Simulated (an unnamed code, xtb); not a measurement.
PBE against PBE0 for CH7NSi (SMILES C[SiH2]N), multiplicity 1. Each level is taken at its own relaxed geometries (xtb for GFN2-xTB; the unnamed code for the rest; where no basis is named, def2-TZVP; correlated levels with the program's default frozen cores; DFT functionals carry a dispersion term only where D3 is named).

The structure compared is the lowest at PBE0 among those that both levels reach and that pass the checks made (modes over 15 cm⁻¹, clear bonding, no singlet with degenerate open orbitals and, where defined, T1 under 0.022 for singlets or 0.03 for open shells and <S²> within 0.1 of the pure value). Its geometry at PBE0:

```xyz
10

C      1.3296     0.4582     0.1103
Si    -0.1607    -0.6281    -0.1675
N     -1.5980     0.3191    -0.0596
H      2.2499    -0.1274     0.0405
H      1.3714     1.2611    -0.6286
H      1.3023     0.9115     1.1051
H     -0.0873    -1.7637     0.8050
H     -0.1602    -1.2227    -1.5321
H     -2.4506    -0.0407    -0.4581
H     -1.7963     0.8326     0.7849
```
Charge 0, spin multiplicity 1.

```
quantity                                                                                                                                      GFN2-xTB    PBE   PBE0    MP2  PBE − PBE0
--------------------------------------------------------------------------------------------------------------------------------------------  --------  -----  -----  -----  ----------
NC[SiH3] (C1) above C[SiH2]N (C1) (kcal/mol)                                                                                                      22.3   32.1   33.1   35.6        -1.0
lost C–Si, Si–H, Si–H, N–H …; formed C–N, Si–H, Si–H, N–H … (bonds: 3 C–H, 1 C–N, 2 H–N, 2 H–Si, 1 N–Si) (C1) above C[SiH2]N (C1) (kcal/mol)      60.2   49.2   51.6   55.7        -2.4
mean C–H bond (Å)                                                                                                                                1.086  1.100  1.093  1.092      +0.007
mean C–Si bond (Å)                                                                                                                               1.894  1.876  1.865  1.867      +0.011
mean N–H bond (Å)                                                                                                                                1.007  1.017  1.008  1.010      +0.010
mean N–Si bond (Å)                                                                                                                               1.725  1.741  1.725  1.729      +0.017
mean Si–H bond (Å)                                                                                                                               1.470  1.502  1.493  1.484      +0.009
highest mode (cm⁻¹)                                                                                                                               3510   3560   3688   3678        -128
harmonic zero-point energy (kcal/mol)                                                                                                            48.86  48.40  49.81  50.36       -1.42
```

Energy differences are electronic, without zero-point terms. The ab initio and DFT runs are restricted. MP2 started from a stationary point reached with PBE0/def2-TZVP. Only some starts were tried; other isomers or loose complexes may lie lower. Modes are matched by rank, not by symmetry. 

PBE0 is itself an approximate functional, so these are differences between two approximations. Differences are taken before rounding.
Bonds are judged by distance (1.2 times the sum of covalent radii, 1.32 for bridging hydrogen, 1.5 where pieces are held stiffly; atoms across a flat four-ring of two O, N, S or halogen bridges, and doubly bridged s-block atoms, are not joined).
